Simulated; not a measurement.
Pu+, configuration [Rn] 5f6 7s1. Calculated with a radial shooting solver on a logarithmic mesh with Libxc functionals: scalar-relativistic Kohn-Sham, AM05, spin-polarised, spherical densities, finite nucleus; open shells are filled with parallel spins first (spin-orbit coupling, left out, can overturn this in heavy ions); Fermi nuclear charge, rms radius 5.8948 fm.

Radial electron density D(r) = 4 pi r^2 rho(r):

r (bohr),D(r) (e/bohr),spin D(r)
0.001622,44.35,0.000971
0.001903,53.07,0.00114
0.002233,62.90,0.00133
0.0026,73.16,0.00150
0.003051,84.70,0.00168
0.00358,96.62,0.00183
0.004202,108.3,0.00193
0.004931,119.0,0.00195
0.005786,127.9,0.00185
0.006736,133.8,0.00164
0.007905,136.6,0.00127
0.009276,135.7,0.000770
0.01089,131.6,0.000187
0.01277,125.8,-0.000368
0.01499,121.0,-0.000744
0.01759,120.1,-0.000785
0.02048,125.4,-0.000431
0.02403,138.3,0.000275
0.0282,156.5,0.000976
0.0331,174.6,0.00108
0.03884,185.1,0.0000826
0.04558,183.0,-0.00175
0.05306,170.3,-0.00227
0.06227,154.1,0.00355
0.07307,147.2,0.0250
0.08575,155.9,0.0756
0.1006,172.6,0.172
0.1181,179.3,0.331
0.1375,164.8,0.547
0.1613,134.9,0.824
0.1893,113.3,1.08
0.2222,114.8,1.20
0.2607,127.9,1.07
0.306,127.3,0.673
0.3562,104.9,0.225
0.418,72.52,-0.00343
0.4905,50.62,0.324
0.5756,43.37,1.31
0.6755,40.81,2.73
0.7927,34.83,4.11
0.9303,26.21,4.96
1.083,19.28,5.01
1.271,14.57,4.34
1.491,11.24,3.26
1.75,8.118,2.18
2.054,5.184,1.38
2.41,2.928,0.928
2.806,1.597,0.708
3.293,0.8578,0.554
3.864,0.4819,0.401
4.535,0.2604,0.244
5.321,0.1205,0.118
6.245,0.04402,0.0438
7.27,0.01295,0.0129
8.531,0.002578,0.00258
10.01,0.0003490,0.000349

D(r) has 4 maxima, at r = 0.00823, 0.0411, 0.115, 0.282 bohr, and minima at 0.0166, 0.0725, 0.202 bohr, inside which lie 1.83, 10.82, 30.12 electrons.

The run behind this needed 0.93 s (wall time) on one thread of Intel Xeon Platinum 8259CL. The host was shared with other jobs, which can slow a run.
